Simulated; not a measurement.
Consider the substitution at a C–Al bond: `C#[C][Al]([CH3])[C]#C` + `NCS` → `C#CSCN` + `C#[C][AlH][CH3]`.

Gas-phase electronic energies from the program, PBE0-D4/def2-TZVP geometries. CCSD(T)/CBS adds triple-zeta CCSD(T) − MP2 to the extrapolated MP2 energy (def2 sets, frozen cores). This one scheme is used for every species. Functionals use def2-TZVPP. HSE06 is defined as in plane-wave codes. Each species was taken in one conformer, which may not be the lowest.

```tsv
level	ΔE (kJ/mol)	difference from CCSD(T)/CBS
LDA (SPW92)	43.9	-35.4
PBE-D4	53.0	-26.3
BLYP-D4	58.4	-20.9
ωB97X-V	71.8	-7.5
r2SCAN0	68.3	-11.0
HSE06	63.2	-16.1
CCSD(T)/def2-SVP	71.0	-8.3
MP2/def2-TZVPP	73.3	-6.0
CCSD(T)/def2-TZVPP	78.6	-0.7
SCS-MP2/def2-QZVPP	78.0	-1.3
CCSD(T)/CBS	79.3	0
```

Largest T1 diagnostic among the species: 0.013.

The D4 term adds −3.6 kJ/mol with B3LYP and −1.8 kJ/mol with PBE0; it sums over pairs of atoms, weighted by their polarisabilities, and B3LYP, whose exchange is more repulsive, gets the larger term. In def2-TZVPP, CCSD(T) changes the Hartree–Fock value by −11.3 kJ/mol (the triples alone add −4.3 kJ/mol) and MP2 changes it by −16.6 kJ/mol. Leaving LDA and LC-ωPBE aside and taking each functional with its dispersion term where it has one, the values, not all of them listed here, spread over 23.4 kJ/mol, from revPBE-D4 to BHLYP-D4. LDA lies −11.2 kJ/mol from PBE without D4.

B3LYP here is the variant with VWN-RPA as its local correlation; programs differ in this.

CCSD(T)/CBS has its own doubt, a few kJ/mol and more with outer-core shells, so smaller differences from it don't rank the levels.

Wall-clock times of runs on species here (8 to 11 atoms): revPBE-D4/def2-TZVPP single point (4 runs), 1.3 to 2.6 s each on 2 to 4 threads; PBE0-D4/def2-TZVPP single point (4 runs), 1.8 to 3.1 s each on 2 to 4 threads; CCSD(T)/def2-QZVPP single point, 7.5 s on one NVIDIA H100 GPU, with 2 threads; PBE0-D4/def2-TZVP vibrational analysis (4 runs), 53 s to 3 min each on 2 to 4 threads. They ran on various AMD EPYC and Arm Neoverse processors (where recorded). Some hosts and some GPUs were shared, and the program was a development build.
